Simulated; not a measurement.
Q: These are the eigenvalues of the occupied orbitals of an atom or ion with whole-number occupations (eV). Calculated with a radial shooting solver on a logarithmic mesh with Libxc functionals: Dirac Kohn-Sham, LDA (Slater exchange, VWN5 correlation), spin-unpolarised, spherical densities, point nucleus.

1s1/2: -153744.8
2s1/2: -30040.85
2p1/2: -29050.78
2p3/2: -22211.74
3s1/2: -7847.938
3p1/2: -7402.071
3p3/2: -5779.989
3d3/2: -5114.405
3d5/2: -4811.062
4s1/2: -2129.602
4p1/2: -1923.280
4p3/2: -1476.853
4d3/2: -1162.081
4d5/2: -1084.529
4f5/2: -669.3437
4f7/2: -647.4182
5s1/2: -504.8712
5p1/2: -418.4384
5p3/2: -299.0829
5d3/2: -175.5366
5d5/2: -158.1375
6s1/2: -78.8775
6p1/2: -52.6464
6p3/2: -34.0398
5f5/2: -21.1052
5f7/2: -18.4450
7s1/2: -11.7680

Which element is it, and in what charge state? The configuration may be excited. Open shells, if any, fill j = l - 1/2 first.

A: Z = 103, lawrencium, charge +1: Lr+ in [Rn] 5f14 7s2. The list shows which subshells hold electrons but not how many an open one holds; the 1s level, -5650 hartree, gives Z - s = 106.3 by -(Z - s)^2/2, which with screening and relativity narrows Z to a few neighbours, and the depths of the outer levels then fix element, charge and occupations together.

Cost: the calculation behind this needed 0.11 s of wall time on one thread (processor not recorded).
